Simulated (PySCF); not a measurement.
Species: sulfolane, C₄H₈O₂S.
SMILES: `S1(CCCC1)(=O)=O`

The closed-shell SCF was solved with PySCF and density fitting under several settings on one GFN2-xTB geometry (grid level 2 and gas phase unless stated).

| settings | basis functions | SCF cycles | E (Eh) | HOMO (eV) | LUMO (eV) | dipole (D) |
| --- | --- | --- | --- | --- | --- | --- |
| PBE0/pcSseg-1 | 166 | 13 | -705.2830 | -8.03 | 0.81 | 5.27 |
| PBE0/def2-SVPD | 217 | 13 | -705.0167 | -8.14 | 0.25 | 5.46 |
| PBE0/Sadlej pVTZ | 248 | 13 | -705.4284 | -8.03 | -0.36 | 5.35 |
| CAM-B3LYP/pcSseg-1, level shift 0.3 Eh | 166 | 12 | -705.6350 | -9.36 | 1.66 | 5.39 |

Task: Estimate the row for these settings: HSE06/MINI, level shift 0.1 Eh.

Result: 
```json
{"settings": "HSE06/MINI, level shift 0.1 Eh", "basis functions": "47", "SCF cycles": "11", "E (Eh)": "-700.7437", "HOMO (eV)": "-7.43", "LUMO (eV)": "-0.17", "dipole (D)": "3.78"}
```

Task: Over all rows, what range does the HOMO–LUMO gap span?

Result: From 7.26 eV (HSE06/MINI, level shift 0.1 Eh) to 11.02 eV (CAM-B3LYP/pcSseg-1, level shift 0.3 Eh). The functional of the narrowest has 25 % exact exchange at short range alone, that of the widest range-separated exact exchange.

Task: And the dipole moment?

Result: From 3.78 D (HSE06/MINI, level shift 0.1 Eh) to 5.46 D (PBE0/def2-SVPD); the largest is 1.44 times the smallest, and the median is 5.35 D.

Task: Compare two rows with the functional PBE0: PBE0/Sadlej pVTZ and PBE0/def2-SVPD. Which energy is lower, and by how much?

Result: PBE0/Sadlej pVTZ (248 functions) lies 0.4117 Eh or 258 kcal/mol below PBE0/def2-SVPD (217 functions).

Cycle counts include a coarse-grid stage where the run had one.

One conformer stands for the species.

Wall times with 15 atoms in the input: HSE06/MINI indirect spin-spin coupling, 9.2 s; PBE0/pcSseg-1 NMR shielding, 17 s; CAM-B3LYP/pcSseg-1 NMR shielding, 30 s; TDDFT PBE0/def2-SVPD, 39 s; PBE0/Sadlej pVTZ NMR shielding, 41 s. They ran on one thread of Intel Xeon Platinum 8488C (where recorded). Each time covers all that its run computed. Some hosts were shared with other jobs.
